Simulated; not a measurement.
All-electron atom: Pa36+ in [Kr] 4d10 4f9.

All-electron calculation, scalar-relativistic Kohn-Sham, LB94 model potential, spin-polarised, spherical densities, finite nucleus; open shells are filled with parallel spins first (spin-orbit coupling, left out, can overturn this in heavy ions); Fermi nuclear charge, rms radius 5.6995 fm. Program: a radial shooting solver on a logarithmic mesh with Libxc functionals.

Energy parts (eV):
part                   energy
kinetic             847514.84
electron-nucleus  -1751970.16
Hartree             194518.47
(The LB94 potential has no energy functional, so no total or exchange-correlation energy is given.)

Orbitals (lengths in bohr, moments of r in powers of bohr; r(90%) holds 90 % of the orbital's charge):
orbital,occ.,eigenvalue (eV),<1/r>,r(90%)
1s down,1,-114546.9,120.4,0.0256
1s up,1,-114546.9,120.4,0.0256
2s down,1,-22406.83,28.38,0.0908
2s up,1,-22406.59,28.38,0.0908
2p down,3,-18918.11,23.87,0.0883
2p up,3,-18917.91,23.87,0.0883
3s up,1,-6594.047,10.49,0.220
3s down,1,-6593.140,10.50,0.220
3p up,3,-5620.906,9.226,0.229
3p down,3,-5619.598,9.232,0.229
3d up,5,-4763.147,8.575,0.215
3d down,5,-4762.377,8.580,0.215
4s up,1,-2546.093,4.696,0.453
4s down,1,-2537.064,4.691,0.453
4p up,3,-2217.294,4.182,0.486
4p down,3,-2208.813,4.175,0.487
4d up,5,-1886.652,3.837,0.506
4d down,5,-1878.359,3.830,0.506
4f up,7,-1547.491,3.562,0.496
4f down,2,-1539.430,3.562,0.497

The highest occupied level is 4f down at -1539.4 eV. For comparison, the ionisation energy in NIST's Atomic Spectra Database is 1520 eV (theoretical). In exact Kohn-Sham theory the highest level is minus the ionisation energy, but local and semilocal functionals leave it too shallow, through self-interaction and a potential that decays too fast; potentials with the right tail come closer. The electron density at the nucleus is 6.295e+06 e/bohr^3 (large components only).

Timing: the calculation behind this needed 0.23 s on one thread (processor not recorded).
